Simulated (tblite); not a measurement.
Calculated harmonic vibrations of the isolated species, GFN2-xTB (tblite), most abundant isotopes, no scaling. The method is semi-empirical: single wavenumbers can be off by several per cent or more. Modes of hydrogen on silicon and sulfur can be 10 to 20 % off. One conformer each. Thermal functions are those of the rigid rotor and harmonic oscillator, without mixing of conformers.

Question: Order these by their zero-point energy, highest first (kJ/mol).
A. `C#CC[C@@H](CN[SiH3])N[SiH3]`
B. `CCN([SiH3])[SiH2]CCC#N`
C. `C=C1C[C@@H](C2(Cl)CC2)[SiH2]1`
D. `C=C1[SiH2]CC=C1C(C)=S`
E. `[SiH3]Cc1ccc(S)cc1`
F. `C[C@@]12C[C@H](OC(F)F)C[C@@H]1O2`

Answer: B (462.4), A (451.2), F (427.7), C (403.6), D (370.5), E (360.9).

```json
{"SMILES": "CCN([SiH3])[SiH2]CCC#N", "atoms": "23", "mass (u)": "158.07", "symmetry number": "1", "modes under 300 cm⁻¹": "11", "ZPE (kJ/mol)": "462.4", "S translation (J/(mol K))": "172.0", "S rotation": "128.5", "S vibration": "193.6", "S": "494.1", "Cp": "208.8"}
{"SMILES": "C#CC[C@@H](CN[SiH3])N[SiH3]", "atoms": "23", "mass (u)": "158.07", "symmetry number": "1", "modes under 300 cm⁻¹": "11", "ZPE (kJ/mol)": "451.2", "S translation (J/(mol K))": "172.0", "S rotation": "130.1", "S vibration": "190.9", "S": "492.9", "Cp": "217.1"}
{"SMILES": "C[C@@]12C[C@H](OC(F)F)C[C@@H]1O2", "atoms": "21", "mass (u)": "164.06", "symmetry number": "1", "modes under 300 cm⁻¹": "7", "ZPE (kJ/mol)": "427.7", "S translation (J/(mol K))": "172.5", "S rotation": "126.7", "S vibration": "134.8", "S": "434.0", "Cp": "170.6"}
{"SMILES": "C=C1C[C@@H](C2(Cl)CC2)[SiH2]1", "atoms": "20", "mass (u)": "158.03", "symmetry number": "1", "modes under 300 cm⁻¹": "7", "ZPE (kJ/mol)": "403.6", "S translation (J/(mol K))": "172.0", "S rotation": "126.0", "S vibration": "123.0", "S": "421.0", "Cp": "173.4"}
{"SMILES": "C=C1[SiH2]CC=C1C(C)=S", "atoms": "19", "mass (u)": "154.03", "symmetry number": "1", "modes under 300 cm⁻¹": "7", "ZPE (kJ/mol)": "370.5", "S translation (J/(mol K))": "171.7", "S rotation": "125.9", "S vibration": "124.7", "S": "422.2", "Cp": "175.0"}
{"SMILES": "[SiH3]Cc1ccc(S)cc1", "atoms": "19", "mass (u)": "154.03", "symmetry number": "1", "modes under 300 cm⁻¹": "6", "ZPE (kJ/mol)": "360.9", "S translation (J/(mol K))": "171.7", "S rotation": "126.7", "S vibration": "124.8", "S": "423.2", "Cp": "173.5"}
```

Entropies and Cp are for 298.15 K and 1 bar.

Cost: 6 timed runs behind this (GFN2-xTB harmonic vibrations; inputs of 19 to 23 atoms) took 0.92 to 2 s of wall time each (median 1.6 s), on one thread of various Arm Neoverse and Intel Xeon processors. The hosts were shared with other jobs, which can slow a run.
